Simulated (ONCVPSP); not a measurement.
# Pseudopotential generation for mercury: ONCV, BLYP, fully relativistic.

The input file (ONCVPSP 4.0.1):

```
# ATOM AND REFERENCE CONFIGURATION
# atsym  z   nc   nv     iexc    psfile
  Hg 80.00    9    5  -106131      upf
#
#   n    l    f
    1    0    2.00
    2    0    2.00
    2    1    6.00
    3    0    2.00
    3    1    6.00
    3    2   10.00
    4    0    2.00
    4    1    6.00
    4    2   10.00
    4    3   14.00
    5    0    2.00
    5    1    6.00
    5    2   10.00
    6    0    1.00
#
# PSEUDOPOTENTIAL AND OPTIMIZATION
# lmax
    3
#
#   l,   rc,      ep,       ncon, nbas, qcut
    0    1.75    0.00    5    9    9.00
    1    1.75    0.00    4    8    9.90
    2    2.15    0.00    4    9    6.20
    3    0.80    0.00    3    7   25.30
#
# LOCAL POTENTIAL
# lloc, lpopt,  rc(5),   dvloc0
    4    4    0.60    1.00
#
# VANDERBILT-KLEINMAN-BYLANDER PROJECTORs
# l, nproj, debl
    0    3    2.00
    1    1    2.30
    2    2    3.60
    3    2    0.80
#
# MODEL CORE CHARGE
# icmod, fcfact, rcfact
    0    0.00    0.00
#
# LOG DERIVATIVE ANALYSIS
# epsh1, epsh2, depsh
   -6.00    5.00    0.04
#
# OUTPUT GRID
# rlmax, drl
    6.00    0.01
#
# TEST CONFIGURATIONS
# ncnf
    4
# nvcnf
#   n    l    f
    5
    4    3   14.00
    5    0    2.00
    5    1    6.00
    5    2   10.00
    6    0    2.00
#
    5
    4    3   14.00
    5    0    2.00
    5    1    6.00
    5    2   10.00
    6    0    0.00
#
    5
    4    3   14.00
    5    0    2.00
    5    1    6.00
    5    2    9.00
    6    0    0.00
#
    5
    4    3   14.00
    5    0    2.00
    5    1    6.00
    5    2    8.00
    6    0    0.00
#
```

Command:

```bash
oncvpspr.x < Hg.dat > Hg.out
```

Output (shortened: citation, most of the input echo, consistency checks and plot data are left out):

```
ONCVPSP  (Optimized Norm-Conservinng Vanderbilt PSeudopotential)
relativistic version 4.0.1

#   n    l    f        energy (Ha)
    1    0    2.00    -3.0525863D+03
    2    0    2.00    -5.4083361D+02
    2    1    6.00    -4.4723071D+02    -5.1884212D+02
    3    0    2.00    -1.2856851D+02
    3    1    6.00    -1.0282048D+02    -1.1868205D+02
    3    2   10.00    -8.3086694D+01    -8.6484661D+01
    4    0    2.00    -2.8514167D+01
    4    1    6.00    -2.0447884D+01    -2.4279301D+01
    4    2   10.00    -1.2822001D+01    -1.3535998D+01
    4    3   14.00    -3.7727511D+00    -3.9268388D+00
    5    0    2.00    -4.6638174D+00
    5    1    6.00    -2.5933916D+00    -3.2667810D+00
    5    2   10.00    -6.6047295D-01    -7.2929489D-01
    6    0    1.00    -5.4262117D-01

Reference configufation results
  iterations    32
  all-electron total energy (Ha)   -1.96628085D+04

Begin loop to  construct optimized pseudo wave functions
and semi-local pseudopoentials for all angular momenta

   Wellstate for l =  0  n =  8 kap= -1
     eigenvalue =   1.4574
     asymptotic potential =   1.9574
     half-point radius =  4.3449

Calculating optimized projector #   1

 for l=   0

    Fraction of norm inside rc  0.990405
    Optimizing pswf for qcut=   9.01 a_B^-1,  ecut=  40.56 Ha
    Residual kinetic energy error=  2.65D-07 Ha

    Energy error per electron        Cutoff
         Ha          eV             Ha
         0.01000     0.27211       21.11
         0.00100     0.02721       27.12
         0.00010     0.00272       31.90
         0.00001     0.00027       35.48

Calculating optimized projector #   2

 for l=   0

    Fraction of norm inside rc  0.171170
    Optimizing pswf for qcut=   9.01 a_B^-1,  ecut=  40.56 Ha
    Residual kinetic energy error=  4.06D-07 Ha

    Energy error per electron        Cutoff
         Ha          eV             Ha
         0.01000     0.27211       18.27
         0.00100     0.02721       25.80
         0.00010     0.00272       31.40
         0.00001     0.00027       35.64

Calculating optimized projector #   3

 for l=   0

    Fraction of norm inside rc  0.084518
    Optimizing pswf for qcut=   9.01 a_B^-1,  ecut=  40.56 Ha
    Residual kinetic energy error=  8.28D-07 Ha

    Energy error per electron        Cutoff
         Ha          eV             Ha
         0.01000     0.27211       18.38
         0.00100     0.02721       26.31
         0.00010     0.00272       32.22
         0.00001     0.00027       36.62

Calculating optimized projector #   1

 for l=   1

    Fraction of norm inside rc  0.952349
    Optimizing pswf for qcut=   9.89 a_B^-1,  ecut=  48.92 Ha
    Residual kinetic energy error=  1.53D-08 Ha

    Energy error per electron        Cutoff
         Ha          eV             Ha
         0.01000     0.27211       11.81
         0.00100     0.02721       21.59
         0.00010     0.00272       30.14
         0.00001     0.00027       35.82

Calculating optimized projector #   1

 for l=   1

    Fraction of norm inside rc  0.976945
    Optimizing pswf for qcut=   9.89 a_B^-1,  ecut=  48.92 Ha
    Residual kinetic energy error=  9.91D-09 Ha

    Energy error per electron        Cutoff
         Ha          eV             Ha
         0.01000     0.27211       15.60
         0.00100     0.02721       19.48
         0.00010     0.00272       22.67
         0.00001     0.00027       26.03

   Wellstate for l =  2  n =  8 kap= -3
     eigenvalue =   2.9395
     asymptotic potential =   3.4395
     half-point radius =  4.0941

Calculating optimized projector #   1

 for l=   2

    Fraction of norm inside rc  0.862665
    Optimizing pswf for qcut=   6.20 a_B^-1,  ecut=  19.23 Ha
    Residual kinetic energy error=  4.29D-05 Ha

    Energy error per electron        Cutoff
         Ha          eV             Ha
         0.01000     0.27211       13.19
         0.00100     0.02721       15.97
         0.00010     0.00272       18.45
         0.00001     0.00027       45.13

Calculating optimized projector #   2

 for l=   2

    Fraction of norm inside rc  0.139245
    Optimizing pswf for qcut=   6.20 a_B^-1,  ecut=  19.23 Ha
    Residual kinetic energy error=  3.20D-04 Ha

    Energy error per electron        Cutoff
         Ha          eV             Ha
         0.01000     0.27211       14.55
         0.00100     0.02721       17.76
         0.00010     0.00272       26.83
         0.00001     0.00027       77.93

   Wellstate for l =  2  n =  8 kap=  2
     eigenvalue =   2.8707

Calculating optimized projector #   1

 for l=   2

    Fraction of norm inside rc  0.886313
    Optimizing pswf for qcut=   6.20 a_B^-1,  ecut=  19.23 Ha
    Residual kinetic energy error=  5.65D-05 Ha

    Energy error per electron        Cutoff
         Ha          eV             Ha
         0.01000     0.27211       13.49
         0.00100     0.02721       16.21
         0.00010     0.00272       19.02
         0.00001     0.00027       52.21

Calculating optimized projector #   2

 for l=   2

    Fraction of norm inside rc  0.143065
    Optimizing pswf for qcut=   6.20 a_B^-1,  ecut=  19.23 Ha
    Residual kinetic energy error=  4.33D-04 Ha

    Energy error per electron        Cutoff
         Ha          eV             Ha
         0.01000     0.27211       14.94
         0.00100     0.02721       18.07
         0.00010     0.00272       32.67
         0.00001     0.00027       79.81

WARNING wellstate: negative energy specified for n= 5 l=  3
WARNING scattering state with energy  0.25000000
WARNING will be used for the first projector

   Wellstate for l =  3  n =  5 kap= -4
     eigenvalue =   0.2500
     asymptotic potential =   0.7500
     half-point radius =  6.6131

Calculating optimized projector #   1

 for l=   3

    Fraction of norm inside rc  0.911583
    Optimizing pswf for qcut=  25.32 a_B^-1,  ecut= 320.49 Ha
    Residual kinetic energy error=  1.04D-07 Ha

    Energy error per electron        Cutoff
         Ha          eV             Ha
         0.01000     0.27211      217.68
         0.00100     0.02721      246.22
         0.00010     0.00272      269.77
         0.00001     0.00027      288.49

Calculating optimized projector #   2

 for l=   3

    Fraction of norm inside rc  0.001004
    Optimizing pswf for qcut=  25.32 a_B^-1,  ecut= 320.49 Ha
    Residual kinetic energy error=  7.48D-10 Ha

    Energy error per electron        Cutoff
         Ha          eV             Ha
         0.01000     0.27211      106.14
         0.00100     0.02721      161.81
         0.00010     0.00272      204.19
         0.00001     0.00027      237.83

   Wellstate for l =  3  n =  5 kap=  3
     eigenvalue =  -3.1268

Calculating optimized projector #   1

 for l=   3

    Fraction of norm inside rc  0.916802
    Optimizing pswf for qcut=  25.32 a_B^-1,  ecut= 320.49 Ha
    Residual kinetic energy error=  1.11D-07 Ha

    Energy error per electron        Cutoff
         Ha          eV             Ha
         0.01000     0.27211      218.51
         0.00100     0.02721      246.91
         0.00010     0.00272      270.36
         0.00001     0.00027      288.94

Calculating optimized projector #   2

 for l=   3

    Fraction of norm inside rc  0.000980
    Optimizing pswf for qcut=  25.32 a_B^-1,  ecut= 320.49 Ha
    Residual kinetic energy error=  8.28D-10 Ha

    Energy error per electron        Cutoff
         Ha          eV             Ha
         0.01000     0.27211      106.73
         0.00100     0.02721      162.94
         0.00010     0.00272      204.92
         0.00001     0.00027      238.54

Construct Vanderbilt / Kleinmman-Bylander projectors

B matrix Hermiticity error, ll=  0  kap= -1
   1   2    8.4745D-04
   1   3    9.2233D-04
   2   3   -1.2606D-04

  Orthonormal projector coefficients  3.8564E+01  5.9794E+00  6.1361E-01

B matrix Hermiticity error, ll=  2  kap= -3
   1   2    3.4294D-04

  Orthonormal projector coefficients  1.2674E+01 -2.0912E+00

B matrix Hermiticity error, ll=  2  kap=  2
   1   2    3.6705D-04

  Orthonormal projector coefficients  1.3574E+01 -1.7865E+00

B matrix Hermiticity error, ll=  3  kap= -4
   1   2    2.4258D-04

  Orthonormal projector coefficients -4.5147E+01 -1.1388E+01

B matrix Hermiticity error, ll=  3  kap=  3
   1   2    2.5126D-04

  Orthonormal projector coefficients -4.5603E+01 -1.1585E+01

 Orthonormal scalar projector coefficients, l =  1
  1.8152E+01  3.5961E-02

 Orthonormal spin-orbit projector coefficients, l =  1
 -1.4091E+00  9.2650E-01

 Orthonormal scalar projector coefficients, l =  2
  1.3022E+01 -1.9546E+00 -2.5963E-03  6.0549E-05

 Orthonormal spin-orbit projector coefficients, l =  2
 -6.2031E-01  9.9331E-02  3.9724E-02 -7.2652E-04

 Orthonormal scalar projector coefficients, l =  3
 -4.5342E+01 -1.1473E+01 -6.5790E-06 -1.2303E-06

 Orthonormal spin-orbit projector coefficients, l =  3
  1.3104E-01  5.6300E-02 -6.7722E-04 -9.3640E-05

Pseudoatom total energy -610.921141

Diagnostic tests using Vanderbilt-Kleinman-Bylander pseudopotentials
  relativistic with J = L +/- 1/2 projectors

   l  kap   rcore       rmatch      e in        delta e    norm test   slope test

   0  -1   1.7532570   1.8064897  -4.6638174   0.0000110   1.0003325   1.0002982
   0  -1   1.7532570   1.8064897  -0.5426212   0.0000036   1.0000486   1.0000244
   0  -1   1.7532570   1.8064897   1.4573788   0.0000376   1.0002888   1.0002888

   1  -2   1.7532570   1.8064897  -2.5933916  -0.0000006   0.9999985   0.9999969
   1   1   1.7532570   1.8064897  -3.2667810   0.0000016   0.9999541   0.9999371

   2  -3   2.1615979   2.2272287  -0.6604730  -0.0000036   1.0000831   1.0000949
   2   2   2.1615979   2.2272287  -0.7292949  -0.0000016   1.0000971   1.0000959
   2  -3   2.1615979   2.2272287   2.9395270   0.0000239   1.0001068   1.0001068
   2   2   2.1615979   2.2272287   2.9228564   0.0000262   1.0001434   1.0001434

   3  -4   0.8007743   0.8250875  -3.7727511  -0.0001762   1.0006745   1.0008266
   3   3   0.8007743   0.8250875  -3.9268388  -0.0000200   1.0007758   1.0007094
   3  -4   0.8007743   0.8250875   0.2500000   0.0000915   1.0011383   1.0011383
   3   3   0.8007743   0.8250875   0.2497168   0.0001984   1.0011114   1.0011114

Diagnostic tests using Vanderbilt-Kleinman-Bylander pseudopotentials
  relativistic with scalar and spin-orbit non-local projectors

   l  kap   rcore       rmatch      e in        delta e    norm test   slope test

   0  -1   1.7532570   1.8064897  -4.6638174   0.0000110   1.0003325   1.0002982
   0  -1   1.7532570   1.8064897  -0.5426212   0.0000036   1.0000486   1.0000244
   0  -1   1.7532570   1.8064897   1.4573788   0.0000376   1.0002888   1.0002888

   1  -2   1.7532570   1.8064897  -2.5933916  -0.0000006   0.9999985   0.9999969
   1   1   1.7532570   1.8064897  -3.2667810   0.0000016   0.9999541   0.9999371

   2  -3   2.1615979   2.2272287  -0.6604730   0.0014078   0.9990549   1.0008565
   2   2   2.1615979   2.2272287  -0.7292949   0.0014919   0.9990222   1.0006470
   2  -3   2.1615979   2.2272287   2.9395270   0.0002186   1.0002225   1.0002225
   2   2   2.1615979   2.2272287   2.9228564   0.0001664   1.0002402   1.0002402

   3  -4   0.8007743   0.8250875  -3.7727511  -0.0001742   1.0006743   1.0008266
   3   3   0.8007743   0.8250875  -3.9268388  -0.0000188   1.0007766   1.0007104
   3  -4   0.8007743   0.8250875   0.2500000   0.0001028   1.0011367   1.0011367
   3   3   0.8007743   0.8250875   0.2497168   0.0001826   1.0011135   1.0011135

Ghost test for J = L + 1/2

 Testing for bound ghosts
   n   l    E NL Schr. Eq   E Basis Diag.   E Cutoff

       0                       -8.679382    146.80  WARNING - GHOST(-)
   1   0       -4.663806       -4.663797    146.80
   2   0       -0.542618       -0.530226    146.80

       1                       -5.290086     73.32  WARNING - GHOST(-)
   2   1       -2.593392       -2.593307     73.32

   3   2       -0.660477       -0.660411     95.11

   4   3       -3.772927       -3.772689    463.69

 Testing for highly-localized positive-energy ghosts
       l    <radius>/rc     E Basis Diag.   E Cutoff

       2        0.375028        4.160723     95.11  WARNING - GHOST(+)

Ghost test for J = L - 1/2

 Testing for bound ghosts
   n   l    E NL Schr. Eq   E Basis Diag.   E Cutoff

       0                       -8.679382    146.80  WARNING - GHOST(-)
   1   0       -4.663806       -4.663797    146.80
   2   0       -0.542618       -0.530226    146.80

       1                       -3.268288     73.32  WARNING - GHOST(-)
   2   1       -3.266779       -3.266547     73.32

   3   2       -0.729296       -0.729254     95.11

   4   3       -3.926859       -3.926638    463.69

 Testing for highly-localized positive-energy ghosts
       l    <radius>/rc     E Basis Diag.   E Cutoff

       2        0.254420        5.586498     95.11  WARNING - GHOST(+)

Test configuration 0

psatom_r: WARNING lschvkbb convergence error n,l,kap,iter=   2   1   1

ea(ii),et,emin,emax -3.266813E+00 -3.593495E+00 -3.593495E+00 -3.593495E+00

psatom_r: WARNING lschvkbb convergence error n,l,kap,iter=   4   3  -4

ea(ii),et,emin,emax -3.780151E+00 -3.402136E+00 -3.402136E+00 -3.402136E+00

psatom_r: WARNING lschvkbb convergence error n,l,kap,iter=   1   0  -1

ea(ii),et,emin,emax -4.666683E+00 -5.133352E+00 -5.133352E+00 -5.133352E+00

psatom_r: WARNING lschvkbb convergence error n,l,kap,iter=   2   1  -2

ea(ii),et,emin,emax -2.595097E+00 -2.335587E+00 -2.335587E+00 -2.335587E+00

psatom_r: WARNING lschvkbb convergence error n,l,kap,iter=   4   3  -4

ea(ii),et,emin,emax -3.780151E+00 -3.402136E+00 -3.402136E+00 -3.402136E+00

psatom_r: WARNING lschvkbb convergence error n,l,kap,iter=   1   0  -1

ea(ii),et,emin,emax -4.666683E+00 -5.133352E+00 -5.133352E+00 -5.133352E+00

psatom_r: WARNING lschvkbb convergence error n,l,kap,iter=   2   1  -2

ea(ii),et,emin,emax -2.595097E+00 -2.854606E+00 -2.854606E+00 -2.854606E+00

psatom_r: WARNING lschvkbb convergence error n,l,kap,iter=   3   2  -3

ea(ii),et,emin,emax -6.028741E-01 -6.631615E-01 -6.631615E-01 -6.631615E-01

psatom_r: WARNING lschvkbb convergence error n,l,kap,iter=   2   0  -1

ea(ii),et,emin,emax -5.008417E-01 -5.509259E-01 -5.509259E-01 -5.509259E-01
run_config_r: WARNING for fully non-local PS atom,
 WARNING no output for configuration 1

Test configuration 1

psatom_r: WARNING lschvkbb convergence error n,l,kap,iter=   2   1   1

ea(ii),et,emin,emax -3.266779E+00 -3.593457E+00 -3.593457E+00 -3.593457E+00

psatom_r: WARNING lschvkbb convergence error n,l,kap,iter=   4   3  -4

ea(ii),et,emin,emax -3.768207E+00 -3.391386E+00 -3.391386E+00 -3.391386E+00

psatom_r: WARNING lschvkbb convergence error n,l,kap,iter=   1   0  -1

ea(ii),et,emin,emax -4.659269E+00 -5.125196E+00 -5.125196E+00 -5.125196E+00

psatom_r: WARNING lschvkbb convergence error n,l,kap,iter=   2   1  -2

ea(ii),et,emin,emax -2.588952E+00 -2.330057E+00 -2.330057E+00 -2.330057E+00

psatom_r: WARNING lschvkbb convergence error n,l,kap,iter=   4   3  -4

ea(ii),et,emin,emax -3.768207E+00 -3.391386E+00 -3.391386E+00 -3.391386E+00

psatom_r: WARNING lschvkbb convergence error n,l,kap,iter=   1   0  -1

ea(ii),et,emin,emax -4.659269E+00 -5.125196E+00 -5.125196E+00 -5.125196E+00

psatom_r: WARNING lschvkbb convergence error n,l,kap,iter=   2   1  -2

ea(ii),et,emin,emax -2.588952E+00 -2.847848E+00 -2.847848E+00 -2.847848E+00

psatom_r: WARNING lschvkbb convergence error n,l,kap,iter=   3   2  -3

ea(ii),et,emin,emax -5.936328E-01 -6.529961E-01 -6.529961E-01 -6.529961E-01

psatom_r: WARNING lschvkbb convergence error n,l,kap,iter=   2   0  -1

ea(ii),et,emin,emax -4.929374E-01 -5.422311E-01 -5.422311E-01 -5.422311E-01
run_config_r: WARNING for fully non-local PS atom,
 WARNING no output for configuration 2

Test configuration 2

psatom_r: WARNING lschvkbb convergence error n,l,kap,iter=   2   1   1

ea(ii),et,emin,emax -3.266779E+00 -3.593457E+00 -3.593457E+00 -3.593457E+00

psatom_r: WARNING lschvkbb convergence error n,l,kap,iter=   4   3  -4

ea(ii),et,emin,emax -3.777648E+00 -3.399883E+00 -3.399883E+00 -3.399883E+00

psatom_r: WARNING lschvkbb convergence error n,l,kap,iter=   1   0  -1

ea(ii),et,emin,emax -4.668344E+00 -5.135178E+00 -5.135178E+00 -5.135178E+00

psatom_r: WARNING lschvkbb convergence error n,l,kap,iter=   2   1  -2

ea(ii),et,emin,emax -2.597832E+00 -2.338049E+00 -2.338049E+00 -2.338049E+00

psatom_r: WARNING lschvkbb convergence error n,l,kap,iter=   4   3  -4

ea(ii),et,emin,emax -3.777648E+00 -3.399883E+00 -3.399883E+00 -3.399883E+00

psatom_r: WARNING lschvkbb convergence error n,l,kap,iter=   1   0  -1

ea(ii),et,emin,emax -4.668344E+00 -5.135178E+00 -5.135178E+00 -5.135178E+00

psatom_r: WARNING lschvkbb convergence error n,l,kap,iter=   2   1  -2

ea(ii),et,emin,emax -2.597832E+00 -2.857615E+00 -2.857615E+00 -2.857615E+00

psatom_r: WARNING lschvkbb convergence error n,l,kap,iter=   3   2  -3

ea(ii),et,emin,emax -6.129310E-01 -6.742241E-01 -6.742241E-01 -6.742241E-01

psatom_r: WARNING lschvkbb convergence error n,l,kap,iter=   2   0  -1

ea(ii),et,emin,emax -5.089833E-01 -5.598816E-01 -5.598816E-01 -5.598816E-01
run_config_r: WARNING for fully non-local PS atom,
 WARNING no output for configuration 3

Test configuration 3

psatom_r: WARNING lschvkbb convergence error n,l,kap,iter=   2   1   1

ea(ii),et,emin,emax -3.266779E+00 -3.593457E+00 -3.593457E+00 -3.593457E+00

psatom_r: WARNING lschvkbb convergence error n,l,kap,iter=   4   3  -4

ea(ii),et,emin,emax -3.785175E+00 -3.406658E+00 -3.406658E+00 -3.406658E+00

psatom_r: WARNING lschvkbb convergence error n,l,kap,iter=   1   0  -1

ea(ii),et,emin,emax -4.675457E+00 -5.143003E+00 -5.143003E+00 -5.143003E+00

psatom_r: WARNING lschvkbb convergence error n,l,kap,iter=   2   1  -2

ea(ii),et,emin,emax -2.604613E+00 -2.344152E+00 -2.344152E+00 -2.344152E+00

psatom_r: WARNING lschvkbb convergence error n,l,kap,iter=   4   3  -4

ea(ii),et,emin,emax -3.785175E+00 -3.406658E+00 -3.406658E+00 -3.406658E+00

psatom_r: WARNING lschvkbb convergence error n,l,kap,iter=   1   0  -1

ea(ii),et,emin,emax -4.675457E+00 -5.143003E+00 -5.143003E+00 -5.143003E+00

psatom_r: WARNING lschvkbb convergence error n,l,kap,iter=   2   1  -2

ea(ii),et,emin,emax -2.604613E+00 -2.865075E+00 -2.865075E+00 -2.865075E+00

psatom_r: WARNING lschvkbb convergence error n,l,kap,iter=   3   2  -3

ea(ii),et,emin,emax -6.258976E-01 -6.884874E-01 -6.884874E-01 -6.884874E-01

psatom_r: WARNING lschvkbb convergence error n,l,kap,iter=   2   0  -1

ea(ii),et,emin,emax -5.184464E-01 -5.702910E-01 -5.702910E-01 -5.702910E-01
run_config_r: WARNING for fully non-local PS atom,
 WARNING no output for configuration 4

Test configuration 4

psatom_r: WARNING lschvkbb convergence error n,l,kap,iter=   2   1   1

ea(ii),et,emin,emax -3.266779E+00 -3.593457E+00 -3.593457E+00 -3.593457E+00

psatom_r: WARNING lschvkbb convergence error n,l,kap,iter=   4   3  -4

ea(ii),et,emin,emax -3.792703E+00 -3.413433E+00 -3.413433E+00 -3.413433E+00

psatom_r: WARNING lschvkbb convergence error n,l,kap,iter=   1   0  -1

ea(ii),et,emin,emax -4.682570E+00 -5.150827E+00 -5.150827E+00 -5.150827E+00

psatom_r: WARNING lschvkbb convergence error n,l,kap,iter=   2   1  -2

ea(ii),et,emin,emax -2.611395E+00 -2.350255E+00 -2.350255E+00 -2.350255E+00

psatom_r: WARNING lschvkbb convergence error n,l,kap,iter=   4   3  -4

ea(ii),et,emin,emax -3.792703E+00 -3.413433E+00 -3.413433E+00 -3.413433E+00

psatom_r: WARNING lschvkbb convergence error n,l,kap,iter=   1   0  -1

ea(ii),et,emin,emax -4.682570E+00 -5.150827E+00 -5.150827E+00 -5.150827E+00

psatom_r: WARNING lschvkbb convergence error n,l,kap,iter=   2   1  -2

ea(ii),et,emin,emax -2.611395E+00 -2.872534E+00 -2.872534E+00 -2.872534E+00

psatom_r: WARNING lschvkbb convergence error n,l,kap,iter=   3   2  -3

ea(ii),et,emin,emax -6.388933E-01 -7.027826E-01 -7.027826E-01 -7.027826E-01

psatom_r: WARNING lschvkbb convergence error n,l,kap,iter=   2   0  -1

ea(ii),et,emin,emax -5.279367E-01 -5.807304E-01 -5.807304E-01 -5.807304E-01
run_config_r: WARNING for fully non-local PS atom,
 WARNING no output for configuration 5
```

Note: ghosts flagged at negative energy: s at -236.2 eV, p3/2 at -144.0 eV, p1/2 at -88.9 eV; GHOST(+) flagged for d5/2 at 113.2 eV, d3/2 at 152.0 eV. A true bound ghost makes a file unfit for plane-wave use.

The run took about 5.6 s on one core of a shared server CPU.
